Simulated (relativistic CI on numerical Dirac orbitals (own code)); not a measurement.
## Energy levels of Es XL

Computed by Dirac-Coulomb-Breit CI, KLI orbitals optimised for each configuration, model QED, unscaled Slater integrals (own radial code, finite nucleus).

Configuration list (outside the closed core [Kr]): 4d¹⁰4f¹⁴, 4d¹⁰4f¹³5s, 4d¹⁰4f¹²5s², 4d¹⁰4f¹³5p, 4d¹⁰4f¹²5s5p, 4d¹⁰4f¹³5d, 4d¹⁰4f¹²5p², 4d¹⁰4f¹²5s5d, 4d⁹4f¹⁴5s, 4d⁹4f¹³5s², 4d¹⁰4f¹²5p5d, 4d¹⁰4f¹³5f, 4d⁹4f¹³5s5p, 4d⁹4f¹⁴5p, 4d¹⁰4f¹³6s, 4d¹⁰4f¹²5d². Levels of other configurations are missing.

```csv
No.,Configuration,Term,J,E (eV),%,Next component (%),Landé g,jj configuration (%)
1,4d¹⁰4f¹⁴,¹S,0,0.000,100,,,closed (100)
2,4d¹⁰4f¹³5s,³F°,4,246.780,100,,1.244,4f7/2^7 5s (100)
3,4d¹⁰4f¹³5s,¹F°,3,247.784,52,48 ³F°,1.033,4f7/2^7 5s (100)
4,4d¹⁰4f¹³5s,³F°,2,264.955,100,,0.659,4f5/2^5 4f7/2^8 5s (100)
5,4d¹⁰4f¹³5s,³F°,3,265.808,52,48 ¹F°,1.037,4f5/2^5 4f7/2^8 5s (100)
6,4d¹⁰4f¹³5p,³D,3,330.891,57,28 ³F,1.203,4f7/2^7 5p1/2 (100)
7,4d¹⁰4f¹³5p,³G,4,331.702,43,33 ¹G,1.075,4f7/2^7 5p1/2 (100)
8,4d¹⁰4f¹³5p,³G,3,349.288,75,18 ¹F,0.815,4f5/2^5 4f7/2^8 5p1/2 (100)
9,4d¹⁰4f¹³5p,³F,2,350.677,43,33 ¹D,0.889,4f5/2^5 4f7/2^8 5p1/2 (100)
10,4d¹⁰4f¹³5p,³G,5,454.140,100,,1.195,4f7/2^7 5p3/2 (100)
11,4d¹⁰4f¹³5p,¹D,2,454.339,53,45 ³D,1.060,4f7/2^7 5p3/2 (99)
12,4d¹⁰4f¹³5p,¹F,3,456.004,43,39 ³D,1.134,4f7/2^7 5p3/2 (100)
13,4d¹⁰4f¹³5p,³F,4,457.793,72,24 ¹G,1.176,4f7/2^7 5p3/2 (100)
14,4d¹⁰4f¹³5p,³D,1,470.405,100,,0.490,4f5/2^5 4f7/2^8 5p3/2 (100)
15,4d¹⁰4f¹³5p,³G,4,473.121,53,42 ¹G,1.032,4f5/2^5 4f7/2^8 5p3/2 (100)
16,4d¹⁰4f¹³5p,³F,2,474.272,55,31 ³D,0.862,4f5/2^5 4f7/2^8 5p3/2 (99)
17,4d¹⁰4f¹³5p,³F,3,475.694,49,26 ¹F,0.989,4f5/2^5 4f7/2^8 5p3/2 (100)
18,4d¹⁰4f¹²5s²,³H,6,503.396,94,6 ¹I,1.151,4f7/2^6 (97)
19,4d¹⁰4f¹²5s²,³F,4,505.297,60,35 ¹G,1.137,4f7/2^6 (99)
20,4d¹⁰4f¹²5s²,¹D,2,511.860,52,25 ³P,1.045,4f7/2^6 (97)
21,4d¹⁰4f¹²5s²,³H,5,520.869,99,,1.027,4f5/2^5 4f7/2^7 (99)
22,4d¹⁰4f¹²5s²,³P,0,522.570,64,36 ¹S,,4f7/2^6 (95)
23,4d¹⁰4f¹²5s²,¹G,4,523.130,36,36 ³F,1.027,4f5/2^5 4f7/2^7 (99)
24,4d¹⁰4f¹²5s²,³F,3,523.702,99,,1.077,4f5/2^5 4f7/2^7 (99)
25,4d¹⁰4f¹²5s²,³P,2,529.576,57,41 ³F,1.143,4f5/2^5 4f7/2^7 (93)
26,4d¹⁰4f¹²5s²,¹I,6,531.011,94,6 ³H,1.003,4f5/2^5 4f7/2^7 (97)
27,4d¹⁰4f¹²5s²,³P,1,533.622,99,,1.495,4f5/2^5 4f7/2^7 (99)
28,4d¹⁰4f¹²5s²,³H,4,540.225,68,28 ¹G,0.866,4f5/2^4 4f7/2^8 (99)
29,4d¹⁰4f¹²5s²,¹D,2,546.214,46,36 ³F,0.959,4f5/2^4 4f7/2^8 (95)
30,4d¹⁰4f¹²5s²,¹S,0,560.715,64,36 ³P,,4f5/2^4 4f7/2^8 (95)
31,4d¹⁰4f¹²5s5p,⁵G°,6,578.144,40,20 ⁵H°,1.198,4f7/2^6 5s 5p1/2 (98)
32,4d¹⁰4f¹²5s5p,³G°,4,580.233,22,20 ⁵D°,1.183,4f7/2^6 5s 5p1/2 (100)
33,4d¹⁰4f¹³5d,³P°,2,581.489,65,27 ³D°,1.353,4f7/2^7 5d3/2 (98)
34,4d¹⁰4f¹³5d,³H°,5,584.012,49,39 ¹H°,1.033,4f7/2^7 5d3/2 (98)
35,4d¹⁰4f¹²5s5p,³I°,7,584.272,45,28 ⁵H°,1.180,4f7/2^6 5s 5p1/2 (97)
36,4d¹⁰4f¹²5s5p,³I°,6,584.553,25,25 ³H°,1.112,4f7/2^6 5s 5p1/2 (97)
37,4d¹⁰4f¹²5s5p,³G°,5,584.912,38,21 ³H°,1.122,4f7/2^6 5s 5p1/2 (95)
38,4d¹⁰4f¹³5d,³F°,3,585.543,42,39 ³D°,1.148,4f7/2^7 5d3/2 (99)
39,4d¹⁰4f¹²5s5p,³G°,5,586.246,38,17 ⁵F°,1.185,4f7/2^6 5s 5p1/2 (99)
40,4d¹⁰4f¹²5s5p,³F°,3,586.509,25,22 ³D°,1.076,4f7/2^6 5s 5p1/2 (99)
41,4d¹⁰4f¹²5s5p,³F°,4,586.531,24,19 ³H°,1.102,4f7/2^6 5s 5p1/2 (98)
42,4d¹⁰4f¹³5d,³G°,4,586.699,44,25 ³F°,1.067,4f7/2^7 5d3/2 (98)
43,4d¹⁰4f¹²5s5p,³D°,2,586.909,27,27 ³F°,1.073,4f7/2^6 5s 5p1/2 (97)
44,4d¹⁰4f¹²5s5p,³D°,1,592.578,43,18 ³P°,0.851,4f7/2^6 5s 5p1/2 (95)
45,4d¹⁰4f¹²5s5p,³F°,3,592.931,27,25 ³D°,1.164,4f7/2^6 5s 5p1/2 (97)
46,4d¹⁰4f¹²5s5p,³F°,2,593.065,26,21 ³P°,1.063,4f7/2^6 5s 5p1/2 (96)
47,4d¹⁰4f¹²5s5p,⁵I°,5,596.152,28,19 ⁵H°,1.020,4f5/2^5 4f7/2^7 5s 5p1/2 (99)
48,4d¹⁰4f¹²5s5p,³P°,0,597.609,56,39 ⁵D°,,4f7/2^6 5s 5p1/2 (95)
49,4d¹⁰4f¹²5s5p,³G°,4,598.068,23,14 ³H°,1.025,4f5/2^5 4f7/2^7 5s 5p1/2 (99)
50,4d¹⁰4f¹²5s5p,⁵G°,3,598.755,27,24 ⁵F°,1.090,4f5/2^5 4f7/2^7 5s 5p1/2 (99)
51,4d¹⁰4f¹³5d,³P°,1,601.788,48,41 ³D°,1.050,4f5/2^5 4f7/2^8 5d3/2 (72)
52,4d¹⁰4f¹³5d,³H°,4,601.938,86,11 ¹G°,0.831,4f5/2^5 4f7/2^8 5d3/2 (99)
53,4d¹⁰4f¹²5s5p,⁵I°,6,602.042,31,27 ³I°,1.076,4f5/2^5 4f7/2^7 5s 5p1/2 (99)
54,4d¹⁰4f¹²5s5p,³H°,5,602.101,25,21 ³I°,1.044,4f5/2^5 4f7/2^7 5s 5p1/2 (98)
55,4d¹⁰4f¹²5s5p,³G°,4,603.054,26,20 ³H°,0.979,4f5/2^5 4f7/2^7 5s 5p1/2 (98)
56,4d¹⁰4f¹³5d,³F°,2,603.075,58,23 ¹D°,0.854,4f5/2^5 4f7/2^8 5d3/2 (96)
57,4d¹⁰4f¹²5s5p,⁵F°,2,603.554,25,20 ³D°,1.118,4f5/2^5 4f7/2^7 5s 5p1/2 (94)
58,4d¹⁰4f¹²5s5p,³P°,1,603.656,35,24 ⁵D°,1.382,4f7/2^6 5s 5p1/2 (88)
59,4d¹⁰4f¹²5s5p,³F°,4,604.498,20,20 ¹G°,1.021,4f5/2^5 4f7/2^7 5s 5p1/2 (98)
60,4d¹⁰4f¹²5s5p,³G°,5,604.505,27,21 ³H°,1.092,4f5/2^5 4f7/2^7 5s 5p1/2 (99)
61,4d¹⁰4f¹²5s5p,³G°,3,604.987,23,21 ³D°,0.954,4f5/2^5 4f7/2^7 5s 5p1/2 (83)
62,4d¹⁰4f¹²5s5p,⁵G°,4,605.211,31,25 ³F°,1.158,4f5/2^5 4f7/2^7 5s 5p1/2 (98)
63,4d¹⁰4f¹²5s5p,³G°,3,605.307,20,18 4d¹⁰4f¹³5d ³G°,1.016,4f5/2^5 4f7/2^7 5s 5p1/2 (72)
64,4d¹⁰4f¹³5d,³G°,3,605.486,41,13 ¹F°,0.909,4f5/2^5 4f7/2^8 5d3/2 (58)
65,4d¹⁰4f¹³5d,³H°,6,605.941,76,8 4d¹⁰4f¹²5s5p ³H°,1.127,4f7/2^7 5d5/2 (76)
66,4d¹⁰4f¹³5d,¹D°,2,606.077,30,15 4d¹⁰4f¹²5s5p ³F°,1.093,4f5/2^5 4f7/2^7 5s 5p1/2 (51)
67,4d¹⁰4f¹²5s5p,³K°,6,606.596,34,23 4d¹⁰4f¹³5d ³H°,1.024,4f5/2^5 4f7/2^7 5s 5p1/2 (75)
68,4d¹⁰4f¹³5d,¹D°,2,607.013,32,14 4d¹⁰4f¹²5s5p ³F°,1.080,4f7/2^7 5d5/2 (51)
69,4d¹⁰4f¹²5s5p,⁵D°,1,608.018,38,32 ⁵P°,1.654,4f5/2^5 4f7/2^7 5s 5p1/2 (98)
70,4d¹⁰4f¹³5d,¹F°,3,609.106,47,43 ³D°,1.142,4f7/2^7 5d5/2 (94)
```

Energies count from the lowest computed level; ° marks odd parity. Filled j subshells are mostly left out of the jj labels.

The mean weight of the leading LS term, summed over parents, in these 70 levels is 51 %, and that of the leading jj configuration (from the same eigenvectors) 94 %, so jj coupling describes them better and the LS labels are nominal.

At this charge energies of transitions that change n are usually good to better than 1 %, and those within a shell (Δn = 0) to a few per cent.

LS names give the leading component of a level, which can be under half, so a name can repeat, a term be missing and a line seem to break the LS rules.

Timing: the calculation behind this needed 4.2 s on one thread (processor not recorded).
